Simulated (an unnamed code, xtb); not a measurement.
## Relative energy of two isomers of C4H7ClGeO

Structure a: `Cl[C@@H]1C=CO[CH2][GeH2]1`, a singlet. Structure b: `ClCC[C]1=C[O][GeH2]1`, a singlet. Both are isolated molecules in the gas phase, relaxed with B3LYP/def2-SVP; the shapes shown needn't be the lowest conformers.

a (Å):

| atom | x (Å) | y (Å) | z (Å) |
| --- | --- | --- | --- |
| C | 0.4964 | 1.8137 | -0.5645 |
| C | 1.9460 | 1.5572 | -0.2880 |
| C | 2.4878 | 0.6976 | 0.5985 |
| C | 0.5411 | 0.0583 | 1.8795 |
| Cl | 0.1805 | 1.8053 | -2.3778 |
| Ge | -0.6269 | 0.4422 | 0.3199 |
| O | 1.9073 | -0.1249 | 1.5000 |
| H | 0.1955 | 2.8257 | -0.2559 |
| H | 2.6622 | 2.1206 | -0.8945 |
| H | 3.5761 | 0.5929 | 0.6503 |
| H | 0.2479 | -0.8544 | 2.4168 |
| H | 0.4744 | 0.9026 | 2.5920 |
| H | -1.9947 | 0.9945 | 0.7651 |
| H | -0.7854 | -0.7900 | -0.5847 |

b (Å):

```yaml
atoms:
  - { symbol: C, position_ang: [1.3294, 0.5417, -1.4701] }
  - { symbol: C, position_ang: [1.5801, -0.0330, -0.0783] }
  - { symbol: C, position_ang: [0.9716, 0.7718, 1.0196] }
  - { symbol: C, position_ang: [1.3961, 1.1943, 2.2353] }
  - { symbol: Cl, position_ang: [-0.4502, 0.6196, -1.8575] }
  - { symbol: Ge, position_ang: [-0.7049, 1.6621, 1.4198] }
  - { symbol: O, position_ang: [0.4567, 1.9079, 2.9122] }
  - { symbol: H, position_ang: [1.7036, 1.5703, -1.5604] }
  - { symbol: H, position_ang: [1.7772, -0.0809, -2.2560] }
  - { symbol: H, position_ang: [1.2072, -1.0743, -0.0663] }
  - { symbol: H, position_ang: [2.6767, -0.0952, 0.0558] }
  - { symbol: H, position_ang: [2.3636, 1.0449, 2.7363] }
  - { symbol: H, position_ang: [-1.0622, 3.0341, 0.8203] }
  - { symbol: H, position_ang: [-1.9627, 0.8770, 1.8388] }
```

Question: Estimate which is lower in electronic energy at CCSD(T)/def2-SVP + ΔMP2/def2-TZVPP, and by roughly how much.

Answer: The CCSD(T)/def2-SVP + ΔMP2/def2-TZVPP calculation puts structure b lower, by 0.323 eV.

How the difference moves with the method:

```
                             level        geometry  E(b) − E(a) (eV)  departure from the last row (eV)  job, with rough time for the two
                    B3LYP/def2-SVP  B3LYP/def2-SVP              −0.218                            +0.105                optimisation, 70 s
                       HF/def2-SVP  B3LYP/def2-SVP              −0.259                            +0.064           part of the CCSD(T) run
                      MP2/def2-SVP  B3LYP/def2-SVP              −0.406                            −0.083           part of the CCSD(T) run
                  CCSD(T)/def2-SVP  B3LYP/def2-SVP              −0.333                            −0.010                      single point
CCSD(T)/def2-SVP + ΔMP2/def2-TZVPP  B3LYP/def2-SVP              −0.323                                               single point, 2.2 min
```

As drawn, b has 1 C–C, 1 Ge–O in place of 1 C–O, 1 C–Ge. Structure a has a 6-membered ring, b a 4-membered ring.

The levels shown agree on the order. The largest departure from CCSD(T)/def2-SVP + ΔMP2/def2-TZVPP is that of B3LYP/def2-SVP, 0.105 eV. Levels run at GFN2-xTB geometries aren't shown. The last row adds to CCSD(T) the change of the MP2 difference between the two basis sets, here +0.010 eV.

With thermal terms from frequencies at re-optimised GFN2-xTB minima (ideal gas, soft modes damped towards free rotors, one conformer each, 298.15 K, 1 atm): on the last row, ΔE + ΔZPE = −0.340, ΔH = −0.329, ΔG = −0.354 eV.

The correlated steps freeze 19 core orbitals; the filled d shell of Ge is correlated, in a basis made for valence electrons. Mirror images aren't counted in ΔG. Run with the unnamed code, xtb 6.7.1; the last row on 4 threads of Arm Neoverse V1 on a shared host.

Wall-clock times with 14 atoms in the input: unnamed code (10 runs), 0.34 to 52 s each. They ran on 4 threads of Arm Neoverse V1. Each time covers all that its run computed. The machines were shared, and the unnamed code was a development build.
